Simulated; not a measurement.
Results of a calculation; reference values are marked as such.
Effect of the nuclear size on neutral astatine, [Hg] 6p5. Level of theory: Dirac Kohn-Sham, BLYP, spin-unpolarised, spherical densities, finite nucleus; open shells are shared between the two j in proportion to 2j + 1; Fermi nuclear charge, rms radius 5.5391 fm (a radial shooting solver on a logarithmic mesh with Libxc functionals). The rms radius is varied about that value; shifts are against it.

rms radius (fm)  total energy shift (eV)  density at nucleus (e/bohr^3)  1s1/2 shift (meV)  2s1/2 shift (meV)  5s1/2 shift (meV)  6s1/2 shift (meV)  6p1/2 shift (meV)  6p3/2 shift (meV)
4.5476                             -58.3                      3.847e+06             -23000              -3610              -47.7              -6.74              0.235              0.495
5.3508                             -11.5                      3.562e+06              -4560               -714              -9.44              -1.33              0.046              0.098
5.5391                                 0                      3.505e+06              0.000              0.000              0.000              0.000              0.000              0.000
5.9158                              23.7                      3.398e+06               9370               1470               19.4               2.74             -0.095             -0.201
6.1927                              41.7                      3.325e+06              16500               2580               34.1               4.81             -0.167             -0.354

Slopes of the eigenvalues against <r^2> in GHz/fm^2, as finite differences over the two radii next to the reference (eigenvalue slopes, not the field-shift constants of lines): 1s1/2 529000, 2s1/2 82900, 5s1/2 1100, 6s1/2 155, 6p1/2 -5.37, 6p3/2 -11.4.

Run times: 5 timed runs behind this took 0.23 to 0.24 s of wall time each (median 0.23 s), on one thread (processor not recorded).
